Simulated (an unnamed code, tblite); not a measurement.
Cost and result up the ladder for GaMe2(OH) (C₂H₇GaO) (11 atoms). The state is a singlet with charge 0. Geometry: PBE0-D4/def2-SVP.

```xyz
11

Ga    0.001   -0.243    0.236
C     0.545    1.388    1.170
H     0.858    2.189    0.485
H     1.369    1.162    1.863
H    -0.298    1.761    1.774
C    -0.433   -0.505   -1.665
H    -1.295    0.122   -1.946
H    -0.674   -1.551   -1.903
H     0.415   -0.191   -2.294
O    -0.104   -1.654    1.344
H    -0.385   -2.478    0.934
```

The unnamed code on 4 threads of Intel Xeon 6975P-C on a shared host; xTB runs through tblite on one thread. Times are rough, summed over both states, and most runs start from the orbitals of an earlier one. PBE0-D4/def2-TZVP serves as the yardstick here, not as an exact answer. The other state is a doublet.

The xTB rows come from tblite.

Raw xTB energies of ions are shifted by several eV.

```tsv
level	functions	vertical IE (eV)	difference from PBE0-D4/def2-TZVP (eV)
GFN2-xTB	28	13.75	3.99
GFN1-xTB	35	14.00	4.25
r2SCAN-D4/def2-TZVP	183	9.55	-0.21
PBE-D4/def2-TZVP	183	9.45	-0.30
PBE0-D4/def2-TZVP	183	9.76	0.00
```

Question: Estimate how long each takes.

Answer: PBE-D4/def2-TZVP 3 s; PBE0-D4/def2-TZVP 4.3 s; r2SCAN-D4/def2-TZVP 4.9 s. On shared hardware such times vary by a factor of up to 3.
